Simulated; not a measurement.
# Molecular dynamics of C₂H₂SSi

input.yaml

```yaml
crystal:
  periodic: [false, false, false]
  atoms:
    - { symbol: C, position_ang: [-1.209802, 0.980792, 0.198499] }
    - { symbol: Si, position_ang: [0.48598, 0.403457, 0.211027] }
    - { symbol: C, position_ang: [0.63338, -1.45669, 0.192362] }
    - { symbol: S, position_ang: [1.404726, -2.767265, 0.522253] }
    - { symbol: H, position_ang: [-0.013514, 0.769273, -1.216236] }
    - { symbol: H, position_ang: [-1.30077, 2.070442, 0.092095] }
magnetization:
  spin_polarized: true
basis:
  gaussian: { orbitals: def2-mTZVP }
hamiltonian:
  xc: b3lyp
  dispersion: d4
md:
  timestep: 0.5
  n_steps: 200
  ensemble: nve
  temperature: 300.0
  initial_velocities: maxwell_boltzmann
  seed: 8992
```

Run as:

```bash
$ dft run input.yaml --threads 2 --pin off --max-ram 3072MiB --backend cpu --events-out ev --progress --plain --runs-dir out
```

It starts at the highest image of a converged band. Of that band: Neighbouring images differ by up to 1.7 eV, so the band resolves the path poorly. A vibrational analysis at the climbing image gives one clearly imaginary mode, 918i cm⁻¹: a first-order saddle point.

Output, in part (step lines, the closing report, with atoms numbered from 0):

```
md step     0: t =     0.00 fs  T =   300.0 K  F+E_penalty+E_count = -20815.12754420 eV  E_kin = 0.155112 eV  conserved = -20814.97243220 eV  (161 SCF iters)
[... lines left out ...]
Total energy: -20815.74988266 eV, -764.9646987659 hartree
Atom 0 at    -1.185908     0.854463     0.352718 Å, force     1.146265    -1.400461     0.482668 eV/Å
Atom 1 at     0.424459     0.480605     0.012983 Å, force     0.829656    -1.731968     0.330773 eV/Å
Atom 2 at     0.863342    -1.334068     0.492295 Å, force     0.088418     0.729504    -0.755912 eV/Å
Atom 3 at     1.323601    -2.830652     0.489650 Å, force    -0.523672     1.047947     0.154609 eV/Å
Atom 4 at     1.778006     1.087486    -0.235688 Å, force    -0.314653    -0.030854     0.126941 eV/Å
Atom 5 at    -1.822814     1.662948     0.254922 Å, force    -1.226015     1.385834    -0.339079 eV/Å
Dipole moment:     0.435130    -0.163209    -0.142581 e Å
```

The steps, from the saved trajectory:

```tsv
time (fs)	T (K)	potential energy less start (eV)	conserved less start (meV/atom)
0.0	300	0.000	0.00
3.0	185	0.061	0.17
6.0	218	0.043	0.07
9.0	186	0.060	0.14
12.0	249	0.027	0.07
15.0	326	-0.013	0.06
18.0	429	-0.066	0.15
21.0	712	-0.213	0.07
24.0	926	-0.323	0.13
27.0	1116	-0.422	-0.03
30.0	1005	-0.364	0.15
33.0	1124	-0.426	-0.01
36.0	1093	-0.409	0.13
39.0	1140	-0.434	0.09
42.0	1184	-0.457	0.09
45.0	1207	-0.468	0.11
48.0	1316	-0.525	-0.02
51.0	1302	-0.517	0.15
54.0	1456	-0.598	-0.02
57.0	1391	-0.563	0.11
60.0	1262	-0.497	0.04
63.0	930	-0.325	0.11
66.0	685	-0.199	0.09
69.0	548	-0.128	0.04
72.0	437	-0.070	0.15
75.0	559	-0.134	0.03
78.0	526	-0.116	0.18
81.0	761	-0.238	0.02
84.0	884	-0.301	0.14
87.0	1121	-0.425	0.02
90.0	1189	-0.459	0.13
93.0	1262	-0.497	0.06
96.0	1307	-0.520	0.12
99.0	1498	-0.619	0.07
```

All steps were run. The conserved energy stayed within 0.2 meV per atom of its start (net change 0.17 meV per atom), so the integration is sound. The system heated up, since it started high on the potential surface and ran downhill. A run of 0.1 ps of so small a system gives no equilibrium averages.

The step under study would form Si2–H5 and break C1–H5. These pairs go: Si2–H5 1.56 → 1.50 Å, C1–H5 1.86 → 3.03 Å. In the last frame they stand as after the step (other bonds may differ from the relaxed reactants and products). It ends as one piece, C2H2SSi. Pairs count as bonded within 1.25 times the sum of covalent radii (0.12 Å more for H–H).

Last frame:

```xyz
6
Properties=species:S:1:pos:R:3
C -1.186 0.855 0.353
Si 0.424 0.481 0.013
C 0.863 -1.334 0.492
S 1.324 -2.831 0.490
H 1.778 1.087 -0.236
H -1.823 1.663 0.255
```

Time of the run: 6.5 min on 2 threads of Intel(R) Xeon(R) Platinum 8488C (Sapphire Rapids), with other jobs on the host, peak memory 0.27 GiB.
